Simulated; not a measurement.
All-electron atom: neutral phosphorus in [Ne] 3s2 3p3.

Method: non-relativistic Kohn-Sham, PBE, spin-unpolarised, spherical densities, point nucleus; computed with a radial shooting solver on a logarithmic mesh with Libxc functionals.

Energy parts (eV):
part                      energy
total                  -9280.361
kinetic                 9267.480
electron-nucleus      -22093.123
Hartree                 4169.069
exchange-correlation    -623.787

Orbitals (lengths in bohr, moments of r in powers of bohr):
orbital  occ.  eigenvalue (eV)     <r>
1s          2        -2077.805  0.1040
2s          2        -173.0610  0.5217
2p          6        -124.5077  0.4858
3s          2         -13.8953   1.901
3p          3          -5.5175   2.372

The highest occupied level is 3p at -5.518 eV. The density falls to 0.001 e/bohr^3 at r = 4.27 bohr. Virial ratio -V/T = 2.00139.

The calculation behind this took 0.08 s of wall time on one thread (processor not recorded).
